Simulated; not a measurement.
Problem. The radium ion Ra2+, 86 electrons, occupied as [Rn] (the NIST ground configuration). Method: Dirac Kohn-Sham, PBE, spin-unpolarised, spherical densities, finite nucleus; Fermi nuclear charge, rms radius 5.7211 fm; computed with a radial shooting solver on a logarithmic mesh with Libxc functionals. Some entries of the table are withheld. Estimate them.

orbital,occ.,eigenvalue (eV),<r^2> (bohr^2)
1s1/2,2,-103912.5,0.0002965
2s1/2,2,-19088.83,(1)
2p1/2,2,-18393.97,(2)
2p3/2,4,-15319.02,(3)
3s1/2,2,-4743.483,0.02844
3p1/2,2,-4424.926,0.02565
3p3/2,4,-3725.004,0.03185
3d3/2,4,(4),0.02405
3d5/2,6,(5),0.02571
4s1/2,2,-1172.738,0.1335
4p1/2,2,(6),0.1340
4p3/2,4,(7),0.1628
4d3/2,4,(8),0.1647
4d5/2,6,(9),0.1741
4f5/2,6,-288.2405,0.1749
4f7/2,8,-280.0100,0.1799
5s1/2,2,-253.4234,0.6003
5p1/2,2,-200.5162,0.6630
5p3/2,4,-161.4449,0.8102
5d3/2,4,-84.4669,1.092
5d5/2,6,-78.9158,1.162
6s1/2,2,-46.9357,3.130
6p1/2,2,-32.8662,4.044
6p3/2,4,-27.0965,5.104

Solution. 
(1) 2s1/2 <r^2> (bohr^2): 0.004399
(2) 2p1/2 <r^2> (bohr^2): 0.003056
(3) 2p3/2 <r^2> (bohr^2): 0.004227
(4) 3d3/2 eigenvalue (eV): -3207.119
(5) 3d5/2 eigenvalue (eV): -3061.953
(6) 4p1/2 eigenvalue (eV): -1030.654
(7) 4p3/2 eigenvalue (eV): -852.4810
(8) 4d3/2 eigenvalue (eV): -622.4342
(9) 4d5/2 eigenvalue (eV): -589.3308

Timing: the calculation behind this needed 0.18 s of wall time on one thread (processor not recorded).
